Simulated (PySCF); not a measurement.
Computed properties of C4H9NSi, SMILES CN=C1C[SiH2]C1

C4H9NSi, SMILES CN=C1C[SiH2]C1. The structure is a stationary point at ωB97X-D3(BJ)/def2-SVP. This is a generated structure with no PubChem entry under its InChIKey; it may be hypothetical. The values are those of a single conformer. All values are computed for the isolated molecule unless a solvent is named; none is compared with measurement here.

**Structure.** All 39 harmonic modes at ωB97X-D3(BJ)/def2-SVP (PySCF) are real, so it is a minimum. With heavy atoms numbered as in [CH3:1][N:2]=[C:3]1[CH2:4][SiH2:5][CH2:6]1, the shortest bond between them is N2–C3 at 1.264 Å and the longest C4–Si5 at 1.906 Å.

**Vibrations.** The strongest infrared lines (harmonic, unscaled, degenerate partners summed) lie at 1841 cm⁻¹ (150 km/mol, C 57 %, N 41 %), 2261 cm⁻¹ (145 km/mol, H 97 %), 970 cm⁻¹ (130 km/mol, H 94 %). The softest mode is at 62 cm⁻¹ and the zero-point energy is 75.8 kcal/mol.

**Electronic structure.** B3LYP/def2-TZVP (PySCF) places the frontier levels at -6.66 and -0.42 eV, a gap of 6.24 eV, and gives a dipole moment of 1.64 D and a mean polarisability of 82.6 bohr³. PBE/def2-TZVP (PySCF) at the same geometry gives -5.51 and -1.22 eV, so its gap is 1.95 eV narrower. An orbital gap is neither the optical nor the fundamental gap.

**Excitations.** TDA-CAM-B3LYP/def2-SVPD (PySCF) has S1 at 5.05 eV (245 nm, f = 0.003, weak); the most intense of the 10 singlets computed lies at 7.32 eV (f = 0.24). T1 (TDA) is at 4.31 eV, 0.74 eV under S1. TDA-PBE/def2-SVPD (PySCF) puts S1 at 4.57 eV. No vertical singlet excitation falls in the visible range (under 3.1 eV).

**NMR.** GIAO shifts at PBE0/pcSseg-1 (PySCF) (non-relativistic, atoms alike by connectivity averaged): ¹³C from 28.1 to 171.3 ppm against TMS; ¹H from 2.6 to 4.6 ppm against TMS; ²⁹Si at -52.5 ppm against TMS.
